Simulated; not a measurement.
The gradient vanishes at this geometry of H4Pt, reached from a start meant as PtH4.

```xyz
5

Pt    -0.0001     0.0000     0.0000
H     -0.5400    -0.8688     1.3246
H      1.0540     0.8857    -0.9514
H      0.2735     1.3300    -0.9783
H     -0.7875    -1.3470     0.6053
```
Charge 0, spin multiplicity 1.

Task: A frequency calculation with CAM-B3LYP/def2-TZVP with def2 ECPs, unrestricted as run follows. What does it show?

Result: Minimum. Harmonic wavenumbers (cm⁻¹): 394, 395, 852, 879, 1371, 1937, 1937, 2614, 2708. No other multiplicity that converged ends lower. At this point <S²> = 0.00. Spin–orbit coupling is left out, which matters for heavy atoms.
